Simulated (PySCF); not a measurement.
## (E)-3-methyl-2-hexene (SMILES C/C=C(\C)CCC)

Molfile (atoms numbered from 1):
```
C7H14
     RDKit          3D

 21 20  0  0  0  0  0  0  0  0999 V2000
   -2.5271   -1.4613    0.4027 C   0  0  0  0  0  0  0  0  0  0  0  0
   -1.2798   -1.0003   -0.2924 C   0  0  0  0  0  0  0  0  0  0  0  0
   -0.6588    0.1782   -0.1229 C   0  0  0  0  0  0  0  0  0  0  0  0
   -1.1488    1.2281    0.8303 C   0  0  0  0  0  0  0  0  0  0  0  0
    0.5916    0.5133   -0.8927 C   0  0  0  0  0  0  0  0  0  0  0  0
    1.8309    0.7394   -0.0211 C   0  0  0  0  0  0  0  0  0  0  0  0
    2.2174   -0.4749    0.8071 C   0  0  0  0  0  0  0  0  0  0  0  0
   -2.4798   -1.3131    1.4933 H   0  0  0  0  0  0  0  0  0  0  0  0
   -3.4221   -0.9240    0.0435 H   0  0  0  0  0  0  0  0  0  0  0  0
   -2.7051   -2.5314    0.2263 H   0  0  0  0  0  0  0  0  0  0  0  0
   -0.8399   -1.6946   -1.0183 H   0  0  0  0  0  0  0  0  0  0  0  0
   -1.2330    2.2046    0.3240 H   0  0  0  0  0  0  0  0  0  0  0  0
   -2.1287    0.9847    1.2611 H   0  0  0  0  0  0  0  0  0  0  0  0
   -0.4428    1.3717    1.6662 H   0  0  0  0  0  0  0  0  0  0  0  0
    0.7984   -0.2963   -1.6124 H   0  0  0  0  0  0  0  0  0  0  0  0
    0.4120    1.4258   -1.4909 H   0  0  0  0  0  0  0  0  0  0  0  0
    2.6705    1.0287   -0.6754 H   0  0  0  0  0  0  0  0  0  0  0  0
    1.6640    1.6050    0.6433 H   0  0  0  0  0  0  0  0  0  0  0  0
    2.4182   -1.3466    0.1632 H   0  0  0  0  0  0  0  0  0  0  0  0
    3.1213   -0.2853    1.4057 H   0  0  0  0  0  0  0  0  0  0  0  0
    1.4084   -0.7638    1.4964 H   0  0  0  0  0  0  0  0  0  0  0  0
  1  2  1  0
  2  3  2  0
  3  4  1  0
  3  5  1  0
  5  6  1  0
  6  7  1  0
  1  8  1  0
  1  9  1  0
  1 10  1  0
  2 11  1  0
  4 12  1  0
  4 13  1  0
  4 14  1  0
  5 15  1  0
  5 16  1  0
  6 17  1  0
  6 18  1  0
  7 19  1  0
  7 20  1  0
  7 21  1  0
M  END
```

Computed, not measured: quadratic response CAM-B3LYP/aug-cc-pVDZ first hyperpolarisability, Taylor convention, gas phase in PySCF. Geometry: PBE0-D3(BJ)/def2-SVP.

Give the tensor of the second harmonic β(−2ω;ω,ω) at 1064 nm in the axes of these coordinates.

In au, Taylor convention; rows are the first index (the induced dipole):
|  | xx | yy | zz | xy | xz | yz |
| --- | --- | --- | --- | --- | --- | --- |
| x | +2.5 | -16.6 | -13.6 | +0.3 | -5.3 | +5.6 |
| y | +1.3 | -29.7 | -2.4 | -15.6 | +5.6 | +35.6 |
| z | -5.4 | +35.0 | +5.7 | +4.7 | -13.4 | -2.8 |

Norm of βᵢ = ⅓ Σⱼ (βᵢⱼⱼ + βⱼᵢⱼ + βⱼⱼᵢ): 54.9 au, hyper-Rayleigh value 28.7 au.

The PySCF run behind this (21 atoms in its input) took 68 s of wall time on one thread of Intel Xeon Platinum 8488C, with a peak memory of 1.2 GiB. The host was shared with other jobs.
